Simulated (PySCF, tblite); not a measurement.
Isomers of C5H13FN2Si2. Computed with GFN2-xTB (tblite): harmonic, unscaled wavenumbers at the GFN2-xTB geometry, gas phase. Against measured fundamentals such values can be off by several per cent, at times by over 20. Modes of hydrogen on silicon can be 10 to 20 % off. One conformer each.

Electronic energies: PBE0/pcSseg-1 single points on the GFN2-xTB geometries (PySCF, gas phase).

```json
{"SMILES": "C/N=C/C1([Si@H](F)N[SiH3])CC1", "electronic energy, lowest = 0 (kJ/mol)": "0.0"}
{"SMILES": "CNC(C)(C)[Si@H](C#N)[SiH2]F", "electronic energy, lowest = 0 (kJ/mol)": "74.4"}
{"SMILES": "CN1CCC(N([SiH3])[SiH3])=C1F", "electronic energy, lowest = 0 (kJ/mol)": "208.1"}
{"SMILES": "CNC[C@@H]([SiH3])[Si@@H](F)CC#N", "electronic energy, lowest = 0 (kJ/mol)": "53.6"}
```

How do GFN2-xTB zero-point energies change the relative energies?

```
                         SMILES  ZPE (kJ/mol)  of it from modes above 1550 cm⁻¹  electronic (kJ/mol)  with ZPE, lowest = 0 (kJ/mol)  lowest mode (cm⁻¹)  rings
  C/N=C/C1([Si@H](F)N[SiH3])CC1         444.0                             229.0                  0.0                            0.0                  19      1
CNC[C@@H]([SiH3])[Si@@H](F)CC#N         448.1                             230.1                 53.6                           57.6                  24      0
    CNC(C)(C)[Si@H](C#N)[SiH2]F         452.7                             235.3                 74.4                           83.1                  16      0
    CN1CCC(N([SiH3])[SiH3])=C1F         438.5                             215.2                208.1                          202.6                  36      1
```

The zero-point energies span 14.2 kJ/mol, from `CN1CCC(N([SiH3])[SiH3])=C1F` to `CNC(C)(C)[Si@H](C#N)[SiH2]F`. The order is unchanged.

And how do the electronic energies of GFN2-xTB itself compare?

`C/N=C/C1([Si@H](F)N[SiH3])CC1` 0.0; `CNC[C@@H]([SiH3])[Si@@H](F)CC#N` 157.6; `CNC(C)(C)[Si@H](C#N)[SiH2]F` 185.5; `CN1CCC(N([SiH3])[SiH3])=C1F` 40.6 kJ/mol, lowest = 0. Against the energies above, taken from the same isomer `C/N=C/C1([Si@H](F)N[SiH3])CC1`, the largest difference is 167.5 kJ/mol.

Wall-clock times with 23 atoms in the input: PBE0/pcSseg-1 NMR shielding in PySCF (4 runs), 64 s to 2.4 min each. They ran on one thread of various Arm Neoverse processors. The times give a sense of scale. The hosts were shared with other jobs, which can slow a run.
